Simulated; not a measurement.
Relaxations of different proposals for one formula. C2H7OSi, drawn as C[SiH](C)[O]. Multiplicity 2 throughout.

Start A:

```xyz
11

C     -1.3219    -0.6104    -0.0867
Si    -0.1281     0.9360    -0.2953
C      1.4179    -0.1233     0.3294
O     -0.4666     2.1006     0.6269
H     -1.0155    -1.4432    -0.7008
H     -1.3475    -0.8869     0.9567
H     -2.2890    -0.2428    -0.3974
H      0.0702     1.1086    -1.7363
H      1.2369    -0.4839     1.3311
H      2.2341     0.5843     0.3249
H      1.6097    -0.9392    -0.3526
```
Charge 0, spin multiplicity 2.

Method: PBE/def2-TZVP, unrestricted.

```tsv
	start	first stationary point	final structure	point group; torsions C1-Si2-C3-H9, H5-C1-Si2-C3 (°)	ΔE (kcal/mol)
A	torsions set: C1-Si2-C3-H9 = -60 deg, H5-C1-Si2-C3 = -60 deg	minimum	same bonds	C1; -59, -64	0.0
B	reference geometry (rough xTB geometry)	minimum	same bonds	C1; -59, -65	0.0
C	torsions set: C1-Si2-C3-H9 = 90 deg, H5-C1-Si2-C3 = 0 deg	minimum	same bonds	C1; 60, -64	0.0
D	torsions set: C1-Si2-C3-H9 = -60 deg, H5-C1-Si2-C3 = 0 deg	minimum	same bonds	C1; -59, 56	0.0
E	torsions set: C1-Si2-C3-H9 = 180 deg, H5-C1-Si2-C3 = 60 deg	minimum	same bonds	C1; 179, 56	0.0
F	torsions set: C1-Si2-C3-H9 = 60 deg, H5-C1-Si2-C3 = 180 deg	minimum	same bonds	C1; 60, 177	0.0
G	flat 2D drawing taken as the geometry	very flat minimum	complex of CH4OSi + CH3 (closest contact O···H 2.4 Å)	C1	27.9
```

ΔE is the electronic energy of the final structure above the lowest one found. Bonds are judged by distance (1.2 times the sum of covalent radii, 1.32 for bridging hydrogen, 1.5 where pieces are held stiffly; atoms across a flat four-ring of two O, N, S or halogen bridges, and doubly bridged s-block atoms, are not joined). A few starts can't show that the lowest structure is among them.
G: The run left the plane of its flat start without a push: numerical noise or an electronic solution of lower symmetry broke it.
G: Which piece holds the spin is not read from the run.
G: Distances between the pieces and their soft modes are only loosely converged.
